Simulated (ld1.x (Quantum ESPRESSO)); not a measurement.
Logarithmic derivatives: nickel, PAW

| Item | Value |
| --- | --- |
| Element | nickel (Ni) |
| Generator | ld1.x (Quantum ESPRESSO) 7.5 |
| Type | PAW |
| Functional | LDA (PZ) |
| Relativity | scalar-relativistic |
| Frozen core | [Ne] |
| Valence charge | 18 |
| Reference configuration | 3s2 3p6 3d9 4s1 4p0 |
| Partial waves | 3s (bound): rcut 1.05, rcutus 1.45 bohr; 4s (bound): rcut 1.05, rcutus 1.45 bohr; 3p (bound): rcut 1.35, rcutus 1.55 bohr; 4p (bound, empty): rcut 1.35, rcutus 1.55 bohr; 3d (bound): rcut 0.95, rcutus 1.25 bohr; 3d channel at 0.85 Ry: rcut 0.95, rcutus 1.25 bohr |
| Local potential | all-electron potential smoothed inside 1.45 bohr (lloc = -1) |
| Core correction | Bessel-smoothed model core inside 1.05 bohr |
| Augmentation charge | BESSEL, radius 0.70 bohr |

The phase is arctan(r·u′/u) with u = r·R(r), unwrapped; energies in Ry, scanned from -10 to 5 Ry. A pole is an energy at which the radial function vanishes at the test radius. The pseudo phase is shifted by a multiple of π to meet the all-electron one at the reference energy, and phase errors are pseudo minus all-electron; the curves can meet again beyond the range given. Levels narrower than the energy grid can be missing from the lists of poles.

For each channel, where are the poles, and over which energies does the pseudopotential scatter like the atom?

```json
{"channel": "s", "radius (bohr)": "1.71", "reference energy (Ry)": "-0.35", "poles, all-electron": "-7.60", "poles, pseudo": "-7.61, 3.83", "unbroken range about the reference energy with phases within 0.05 rad": "-7.8 to 0.6", "phase error 1 Ry above the reference energy (rad)": "-0.058"}
{"channel": "p", "radius (bohr)": "1.71", "reference energy (Ry)": "-0.06", "poles, all-electron": "-4.62", "poles, pseudo": "-4.62", "unbroken range about the reference energy with phases within 0.05 rad": "below 2.3", "phase error 1 Ry above the reference energy (rad)": "-0.002"}
{"channel": "d", "radius (bohr)": "1.71", "reference energy (Ry)": "-0.36", "poles, all-electron": "0.32", "poles, pseudo": "0.32", "unbroken range about the reference energy with phases within 0.05 rad": "the whole range", "phase error 1 Ry above the reference energy (rad)": "+0.000"}
```

The ghost test of this file was not conclusive. Its overlap operator is not positive definite in a basis up to 400 Ry (lowest eigenvalue s -1.01), so the file is unfit for use: the generalised eigenproblem breaks down once the basis is large enough, and its test numbers describe a broken file.

Phases in the d channel:

```csv
E (Ry),all-electron,pseudo
-10.00,1.390,1.390
-9.76,1.387,1.387
-9.52,1.385,1.385
-9.28,1.383,1.383
-9.04,1.381,1.381
-8.80,1.378,1.378
-8.56,1.375,1.375
-8.32,1.373,1.373
-8.08,1.370,1.370
-7.84,1.367,1.367
-7.60,1.364,1.364
-7.36,1.361,1.361
-7.12,1.357,1.357
-6.88,1.353,1.353
-6.64,1.350,1.350
-6.40,1.346,1.346
-6.16,1.341,1.341
-5.92,1.337,1.337
-5.68,1.332,1.332
-5.44,1.327,1.327
-5.20,1.321,1.321
-4.96,1.315,1.315
-4.72,1.309,1.309
-4.48,1.302,1.302
-4.24,1.294,1.294
-4.00,1.285,1.285
-3.76,1.276,1.276
-3.52,1.265,1.265
-3.28,1.253,1.253
-3.04,1.239,1.239
-2.80,1.223,1.223
-2.56,1.204,1.204
-2.32,1.180,1.180
-2.08,1.151,1.151
-1.84,1.112,1.111
-1.60,1.058,1.058
-1.36,0.976,0.976
-1.12,0.840,0.840
-0.88,0.571,0.571
-0.64,-0.021,-0.021
-0.40,-0.817,-0.817
-0.16,-1.255,-1.255
0.08,-1.460,-1.459
0.32,-1.573,-1.573
0.56,-1.647,-1.647
0.80,-1.701,-1.701
1.04,-1.744,-1.744
1.28,-1.782,-1.782
1.52,-1.817,-1.817
1.76,-1.850,-1.850
2.00,-1.884,-1.884
2.24,-1.919,-1.919
2.48,-1.957,-1.958
2.72,-2.000,-2.000
2.96,-2.048,-2.049
3.20,-2.105,-2.105
3.44,-2.173,-2.174
3.68,-2.257,-2.257
3.92,-2.361,-2.362
4.16,-2.494,-2.494
4.40,-2.663,-2.663
4.64,-2.872,-2.871
4.88,-3.115,-3.113
```

Time and hardware: the run behind this took 3.2 s of wall time on one thread (processor not recorded).
